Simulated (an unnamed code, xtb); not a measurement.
Molecule: MgCl$_{2}$, charge 0, multiplicity 1. SMILES: [Cl][Mg][Cl]

Atoms: Mg1, Cl2, Cl3. Bonds: Mg1-Cl2, Mg1-Cl3.

Optimised bond lengths (Å) and angles (degrees) at several levels: GFN-FF with xtb; PBE/def2-TZVP with the unnamed code; B3LYP-D3(BJ)/def2-TZVP with the unnamed code.

```tsv
coordinate	GFN-FF	PBE/def2-TZVP	B3LYP-D3(BJ)/def2-TZVP
Mg1-Cl2	2.317	2.183	2.176
Cl2-Mg1-Cl3	180.0	180.0	179.9
```
